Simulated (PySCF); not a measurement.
Finite-field polarisability of Se- (selenium, charge -1)

[Ar] 3d10 4s2 4p5, 2P determinant. Computed with PySCF 2.14 in x2c-TZVPPall with one added diffuse shell each of s, p, d type (7s6p5d1f, 57 functions), with scalar relativity by spin-free X2C-1e. Frozen: [Ar] 3d10. Energy changes in a uniform field (μhartree):

```
axis  F (au)        HF       MP2      CCSD   CCSD(T)
   x  0.0022  -104.545  -110.723  -110.276  -112.140
   x  0.0044  -418.278  -443.016  -441.236  -448.700
   y  0.0019  -100.905  -107.729  -107.744  -110.142
   y  0.0038  -403.772  -431.069  -431.154  -440.750
```

By symmetry the remaining axis equals y.

**Question.** Derive α along x at CCSD(T) from the two fields.

**Answer.** With ΔE = −αF²/2 − γF⁴/24, α = −(16 ΔE(F) − ΔE(2F))/(6F²) = 46.33 bohr³.

**Question.** And the mean polarisability at each level?

**Answer.** The components xx, yy, zz at CCSD(T) are 46.33, 61.01, 61.01, the third axis being equal by symmetry to one of the two computed. Means: HF 51.66, MP2 55.03, CCSD 54.98, CCSD(T) 56.12 bohr³.

The polarisability of an anion needs two sets of diffuse s and p functions; this basis lacks them, so these values show the method and not the converged property.
